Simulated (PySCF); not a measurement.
## Spinor energies of Pa⁷³⁺ (protactinium, charge +73)

Start: [Ar]. Calculated with PySCF 2.14 in an uncontracted even-tempered set (17 s from 28 bohr⁻², ratio 2.4; 15 p from 36 bohr⁻², ratio 2.4; 4 d from 130 bohr⁻², ratio 2.6; 4 f from 190 bohr⁻², ratio 2.6): generalised Hartree-Fock with the X2C-1e Hamiltonian and a Gaussian nucleus; one run each with spin-orbit coupling (SO) switched off, then screened by Boettger's factors.

```tsv
spinor shell	electrons	ε, spin-free (eV)	ε, screened SO (eV)	weight of nominal j (screened SO)	rms radius, screened SO (bohr)
1s1/2	2	-119591.3	-119523.1	1.000	0.0155
2s1/2	2	-27367.8	-27347.5	1.000	0.0623
2p1/2	2	-23898.1	-26611.1	1.000	0.0522
2p3/2	4	-23898.1	-22925.8	1.000	0.0612
3s1/2	2	-10753.8	-10747.8	1.000	0.152
3p1/2	2	-9735.6	-10447.5	1.000	0.143
3p3/2	4	-9735.6	-9472.8	1.000	0.158
```

```csv
quantity,spin-free,screened SO
E (hartree),-20737.67403,-20812.45242
M_J,0,0
⟨J²⟩,0.000,0.000
⟨L²⟩,0.000,0.146
⟨S²⟩,0.000,0.146
```

Breit and QED terms are absent; they matter most for the inner s and p1/2 levels.

Densities and radii are taken from the X2C orbitals without a picture-change correction, which distorts them close to the nucleus.

Without spin-orbit coupling the j labels of p, d and f shells carry no meaning; the spin-free column gives the mean over the occupied spinors of each nl shell.
